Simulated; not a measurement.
Born–Oppenheimer molecular dynamics of CH7ClSn (10 atoms, charge 0, multiplicity 1). It starts at the highest image of a converged band. Of that band: Neighbouring images differ by up to 1.6 eV, so the band resolves the path poorly. A vibrational analysis at the climbing image gives one clearly imaginary mode, 946i cm⁻¹: a first-order saddle point.

The calculation used an electronic-structure code, RKS r2SCAN/def2-SVP.

* ensemble: NVE (velocity Verlet)
* time step: 0.5 fs
* steps asked: 200
* starting velocities drawn for: 100 K
* seed: 5477

Frames 1 fs apart, positions in Å.

Velocities at 80.0 fs (Å/ps):

```
Sn -0.52 0.91 -4.11
Cl -0.04 0.45 -3.84
H 1.38 25.39 -8.91
H -11.04 -10.70 -22.76
H -6.23 -12.11 17.31
H 11.86 -7.49 42.28
C 4.77 -8.54 37.98
H 21.01 -13.28 46.97
H 2.90 -8.57 43.49
H -14.28 4.90 48.56
```

```xyz
10
Properties=species:S:1:pos:R:3 time_fs=80.0 energy_less_start_eV=-1.584 T=1632
Sn -0.537 0.274 -1.211
Cl 1.576 0.464 -1.203
H -1.071 -0.215 -2.745
H -0.575 -1.013 -0.091
H -1.365 1.669 -0.618
H 1.378 -0.266 2.688
C 0.376 -0.676 3.021
H 0.228 -1.665 2.574
H -0.438 -0.056 2.615
H 0.343 -0.721 4.131
10
Properties=species:S:1:pos:R:3 time_fs=81.0 energy_less_start_eV=-1.600 T=1648
Sn -0.538 0.275 -1.215
Cl 1.577 0.465 -1.207
H -1.070 -0.190 -2.755
H -0.588 -1.024 -0.113
H -1.370 1.657 -0.602
H 1.385 -0.276 2.732
C 0.381 -0.684 3.059
H 0.249 -1.679 2.622
H -0.434 -0.063 2.660
H 0.329 -0.716 4.177
10
Properties=species:S:1:pos:R:3 time_fs=82.0 energy_less_start_eV=-1.640 T=1687
Sn -0.539 0.276 -1.219
Cl 1.579 0.466 -1.211
H -1.070 -0.164 -2.767
H -0.607 -1.037 -0.135
H -1.374 1.643 -0.587
H 1.383 -0.288 2.778
C 0.386 -0.692 3.097
H 0.272 -1.696 2.671
H -0.430 -0.069 2.705
H 0.314 -0.712 4.216
10
Properties=species:S:1:pos:R:3 time_fs=83.0 energy_less_start_eV=-1.692 T=1737
Sn -0.540 0.277 -1.223
Cl 1.583 0.467 -1.215
H -1.071 -0.137 -2.782
H -0.630 -1.051 -0.156
H -1.375 1.629 -0.572
H 1.374 -0.301 2.827
C 0.392 -0.700 3.135
H 0.295 -1.714 2.721
H -0.424 -0.074 2.751
H 0.301 -0.708 4.247
10
Properties=species:S:1:pos:R:3 time_fs=84.0 energy_less_start_eV=-1.738 T=1781
Sn -0.542 0.278 -1.227
Cl 1.588 0.468 -1.219
H -1.072 -0.111 -2.798
H -0.657 -1.067 -0.177
H -1.375 1.616 -0.559
H 1.363 -0.314 2.877
C 0.398 -0.708 3.174
H 0.317 -1.732 2.773
H -0.418 -0.078 2.795
H 0.290 -0.706 4.274
10
Properties=species:S:1:pos:R:3 time_fs=85.0 energy_less_start_eV=-1.774 T=1816
Sn -0.545 0.278 -1.231
Cl 1.595 0.470 -1.223
H -1.073 -0.083 -2.816
H -0.687 -1.083 -0.197
H -1.373 1.604 -0.547
H 1.356 -0.324 2.927
C 0.404 -0.716 3.213
H 0.337 -1.748 2.827
H -0.411 -0.083 2.836
H 0.281 -0.705 4.298
10
Properties=species:S:1:pos:R:3 time_fs=86.0 energy_less_start_eV=-1.817 T=1857
Sn -0.548 0.279 -1.235
Cl 1.603 0.471 -1.227
H -1.074 -0.055 -2.833
H -0.721 -1.099 -0.218
H -1.371 1.593 -0.535
H 1.357 -0.328 2.974
C 0.409 -0.724 3.252
H 0.356 -1.763 2.881
H -0.403 -0.089 2.874
H 0.275 -0.707 4.325
10
Properties=species:S:1:pos:R:3 time_fs=87.0 energy_less_start_eV=-1.877 T=1916
Sn -0.551 0.279 -1.239
Cl 1.612 0.473 -1.231
H -1.075 -0.025 -2.851
H -0.757 -1.115 -0.240
H -1.368 1.584 -0.523
H 1.369 -0.327 3.020
C 0.413 -0.733 3.291
H 0.372 -1.775 2.936
H -0.395 -0.096 2.909
H 0.270 -0.709 4.358
10
Properties=species:S:1:pos:R:3 time_fs=88.0 energy_less_start_eV=-1.946 T=1982
Sn -0.554 0.279 -1.243
Cl 1.622 0.475 -1.235
H -1.076 0.005 -2.867
H -0.795 -1.130 -0.263
H -1.364 1.578 -0.512
H 1.387 -0.321 3.064
C 0.416 -0.742 3.330
H 0.385 -1.785 2.990
H -0.387 -0.106 2.938
H 0.268 -0.713 4.399
10
Properties=species:S:1:pos:R:3 time_fs=89.0 energy_less_start_eV=-2.007 T=2041
Sn -0.558 0.280 -1.247
Cl 1.633 0.478 -1.240
H -1.076 0.036 -2.881
H -0.834 -1.143 -0.288
H -1.359 1.575 -0.500
H 1.407 -0.314 3.108
C 0.419 -0.751 3.369
H 0.395 -1.795 3.042
H -0.379 -0.117 2.964
H 0.269 -0.719 4.448
10
Properties=species:S:1:pos:R:3 time_fs=90.0 energy_less_start_eV=-2.056 T=2088
Sn -0.562 0.280 -1.250
Cl 1.645 0.480 -1.244
H -1.074 0.068 -2.893
H -0.873 -1.154 -0.316
H -1.354 1.575 -0.488
H 1.424 -0.308 3.154
C 0.423 -0.760 3.408
H 0.403 -1.804 3.093
H -0.372 -0.132 2.985
H 0.271 -0.725 4.500
10
Properties=species:S:1:pos:R:3 time_fs=91.0 energy_less_start_eV=-2.100 T=2131
Sn -0.566 0.280 -1.254
Cl 1.658 0.483 -1.248
H -1.072 0.101 -2.902
H -0.912 -1.163 -0.345
H -1.348 1.577 -0.476
H 1.433 -0.305 3.202
C 0.427 -0.768 3.447
H 0.409 -1.814 3.141
H -0.365 -0.148 3.003
H 0.276 -0.731 4.551
```

Of the whole run (100 fs, mean temperature of the second half 1987 K): The conserved energy stayed within 0.058 meV per atom of its start (net change -0.0021 meV per atom), so the integration is sound. The system heated up, since it started high on the potential surface and ran downhill. A run of 0.1 ps of so small a system gives no equilibrium averages. The orbitals stay closed-shell, which can raise the energy where a bond breaks towards radicals; this wasn't checked here.

Time of the run: 16 min on 2 threads of Arm Neoverse N1, on a shared host, peak memory 0.17 GiB.
